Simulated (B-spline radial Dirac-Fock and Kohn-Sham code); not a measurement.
At⁶⁺: non-radiative channels of the M2 vacancy

System: astatine as At⁶⁺, [Xe] 4f14 5d10 6s1.

Method: independent-particle radiative and Coulomb Auger rates from relativistic LDA hole-state orbitals, with Dirac-Fock energies. Computed with a B-spline atomic structure program. Kinetic energies are configuration averages from the vacuum level; the two-hole energies are estimated from single-hole states.

| transition | kinetic energy (eV) | width (meV) | share (%) |
| --- | --- | --- | --- |
| M2-M4N2 | 63.08 | 814 | 6.1 |
| M2-M5N2 | 183.6 | 900 | 6.8 |
| M2-M4N3 | 213.0 | 697 | 5.2 |
| M2-M3N6 | 254.1 | 480 | 3.6 |
| M2-M3N7 | 261.4 | 422 | 3.2 |
| M2-M4N4 | 440.9 | 288 | 2.2 |
| M2-M4N5 | 467.6 | 386 | 2.9 |
| M2-M4N6 | 768.3 | 2500 | 18.8 |
| M2-M4N7 | 773.3 | 3900 | 29.3 |
| M2-M4O1 | – | 179 | 1.3 |
| M2-M4O2 | 844.0 | 141 | 1.1 |
| M2-N2N3 | 2218.3 | 139 | 1.0 |
| M2-N2N4 | 2449.1 | 142 | 1.1 |
| M2-N2N5 | 2471.9 | 224 | 1.7 |
| M2-N2N7 | 2775.9 | 149 | 1.1 |
| M2-N6N7 | 3476.8 | 150 | 1.1 |

A dash stands for an energy that rests on an unreliable hole state.

Coster-Kronig rates are the weakest part of this model and often come out 1.5 to 2.5 times too large. The listed channels hold 86 % of the non-radiative rate. Summed by principal shells, of 13.3 eV in all: MMN 81.3 %, MNN 9.2 %, MMO 7.2 %, MNO 2.0 %.
